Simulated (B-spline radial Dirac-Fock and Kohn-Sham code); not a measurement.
## Kohn-Sham estimates against Dirac-Fock for the levels of Po²³⁺

System: the Po²³⁺ ion in the configuration 1s2 2s2 2p6 3s2 3p6 3d10 4s2 4p6 4d10 4f14 5s1.

The density-functional columns are spherical, spin-unpolarised Dirac-Kohn-Sham results without Breit or QED terms: −ε is minus the orbital energy of the initial state and ΔSCF the difference of two total energies. The reference in the last column comes from ΔSCF Dirac-Fock with Breit, self-energy and vacuum polarisation, finite nucleus, configuration average. All numbers are from a radial finite-basis atomic code, in eV; a selection of levels is shown. For the 1s level of heavy atoms much of the gap between ΔSCF and the reference is the Breit and QED part, -536.3 eV here; for other levels the error of the functional can be larger.

```tsv
level	LDA −ε	LDA ΔSCF	Dirac-Fock
K (1s)	93562.4	94242.4	93714.5
L1 (2s)	17353.8	17492.0	17541.5
L2 (2p1/2)	16719.9	16896.1	16847.8
L3 (2p3/2)	14264.5	14410.4	14417.8
M1 (3s)	4640.5	4689.7	4751.6
M2 (3p1/2)	4350.9	4403.4	4441.2
M3 (3p3/2)	3798.1	3845.5	3888.5
M4 (3d3/2)	3320.6	3375.7	3388.4
M5 (3d5/2)	3203.5	3256.8	3273.4
N2 (4p1/2)	1375.3	1402.3	1429.9
N3 (4p3/2)	1235.6	1261.1	1289.7
N4 (4d3/2)	1027.1	1052.6	1068.4
N5 (4d5/2)	1000.6	1025.7	1041.9
N6 (4f5/2)	728.1	753.4	751.8
N7 (4f7/2)	721.6	746.7	745.7
O1 (5s)	675.6	690.9	682.1
```

For the outermost level NIST gives 700 ± 30 eV (theoretical); the differences from it are LDA −ε -24.41, LDA ΔSCF -9.12, Dirac-Fock -17.87 eV.

Values without a named source are computed, but for edge energies of neutral atoms, which are taken from tables.
